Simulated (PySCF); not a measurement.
# C5H8N2O: full NMR table

```yaml
Formula: C5H8N2O
SMILES: COc1cncn1C
Point_group_of_the_computed_structure: C1
Degrees_of_unsaturation: 3
Carbon_signals: 5
Proton_signals: 4
```

Bonds (- single, = double, # triple, : aromatic): C1-O2, O2-C3, C3:C4, C4:N5, N5:C6, C6:N7, N7-C8, N7:C3. C1 carries H9, H10, H11; C4 carries H12; C6 carries H13; C8 carries H14, H15, H16.

- GIAO PBE0/pcSseg-1 shieldings
- geometry from GFN2-xTB
- run in PySCF 2.14
- in vacuum, equivalent nuclei averaged, one computed conformer, relativity neglected

Shifts are taken against calculated references (same method and geometry level): ¹H and ¹³C against TMS; ¹⁵N vs NH3; ¹⁷O vs H2O.

```tsv
carbon	δC, type	δH (multiplicity)	HMBC from (2–3 bonds)	span of the C tensor (ppm)
C1	58.1, CH3	3.98 (s)	–	84
C3	154.8, C	–	H13, H12, H9/H10/H11, H14/H15/H16	114
C4	108.2, CH	6.33 (m)	H13	111
C6	133.0, CH	6.87 (m)	H12, H14/H15/H16	127
C8	30.1, CH3	3.51 (s)	H13	50
```

Other nuclei:
```tsv
atoms	nucleus	environment	δ (ppm)	σ (ppm)
N5	¹⁵N	pyridine-type nitrogen of an azole	297.4	-29.7
N7	¹⁵N	pyrrole-type ring nitrogen	172.0	95.7
O2	¹⁷O	ether oxygen	78.0	258.0
```

1. Carbon types of the structure: 1 × C, 2 × CH, 2 × CH3, which accounts for all hydrogens.
2. δC 154.8: aromatic carbon bearing oxygen; the electronegative substituent deshields the carbon that carries it.
3. δC 133.0: aromatic CH between two ring heteroatoms.
4. δC 108.2: aromatic CH next to a ring nitrogen; π donation from the O or N substituent raises the electron density at positions ortho and para to it.
5. δC 58.1: methyl carbon bonded to O; the inductive effect lowers its shielding.
6. δH 6.87: hydrogen on an aromatic CH between two ring heteroatoms; ring-current deshielding.

Shifts are as computed. Against solution values, carbons near 30 ppm lie about +3 ppm off and those near 130 ppm about +5 ppm. Of 1211 compounds with measured shifts, 218 miss one by over three times the rms of a fit or turn the order of signals round; such compounds aren't used in these exercises. Experimental scales use liquid or dissolved standards, which lie at an offset from isolated NH3 (liquid NH3: subtract about 20 ppm) and H2O (liquid H2O: subtract about 36 ppm). Unscaled 15N shifts of sp2 nitrogen come out 20 to 40 ppm too high even then. Multiplicities follow the n + 1 count of equivalent neighbours, as no J values were calculated; m marks all less simple cases, F and P coupling included.

Time and hardware: the PBE0/pcSseg-1 NMR shielding run behind this (16 atoms in its input) took 23 s on one thread of Arm Neoverse V1, with a peak memory of 0.79 GiB. The host was shared with other jobs, which can slow a run.
